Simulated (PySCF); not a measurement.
NMR data simulated for an unnamed compound:

1H NMR (400 MHz, computed): δ 6.45 (q, 1H), 4.23 (d, 3H), 3.98 (s, 3H), 1.69 (m, 1H), 0.94 (m, 2H), 0.65 (m, 2H).

13C{1H} NMR (computed): δ 172.0 (C), 138.3 (CH), 25.3 (CH), 9.3 (CH2).

[PySCF 2.14.0 with density-fitted response routines: PBE0/pcSseg-1 with gauge-including orbitals; GFN2-xTB geometry; in vacuum; non-relativistic; equivalent nuclei averaged; a single conformation]

Chemical shifts δ = σref − σ; TMS for 1H (31.72 ppm) and 13C (186.93 ppm), all at this level.

Which of these does the molecule contain: a benzene ring, a vinyl group CH=CH2, a CH3CH2 unit, a three-membered ring, a non-aromatic C=C double bond, a Si–H bond?

Answers


- A benzene ring: no.
- A vinyl group CH=CH2: no.
- A CH3CH2 unit: no.
- A three-membered ring: yes.
- A non-aromatic C=C double bond: yes.
- A Si–H bond: yes (δH 4.23 (d)).

The data belong to SMILES C(=C\[SiH3])(/[SiH3])C1CC1, C₅H₁₂Si₂; they needn't prove each group on their own.

Carbon signals by region: 1 in the far downfield region (above 160 ppm), 1 in the sp2 and nitrile region (100–160 ppm), 2 below 50 ppm. Above 160 ppm: 172.0, fully substituted alkene carbon.

Shifts are as computed. Against solution values, carbons near 30 ppm lie about +3 ppm off and those near 130 ppm about +5 ppm. Of 1309 compounds with measured shifts, 239 miss one by over three times the rms of a fit or turn the order of signals round; such compounds aren't used in these exercises. No couplings were computed; multiplicities are counted from neighbouring protons, with m where these are inequivalent, close in shift, in a saturated or five-membered ring or joined by F or P, and br s for small geminal =CH2 splittings.

Time and hardware: the PBE0/pcSseg-1 NMR shielding run behind this (19 atoms in its input) took 49 s on one thread of Arm Neoverse N1, with a peak memory of 0.86 GiB. The host was shared with other jobs.
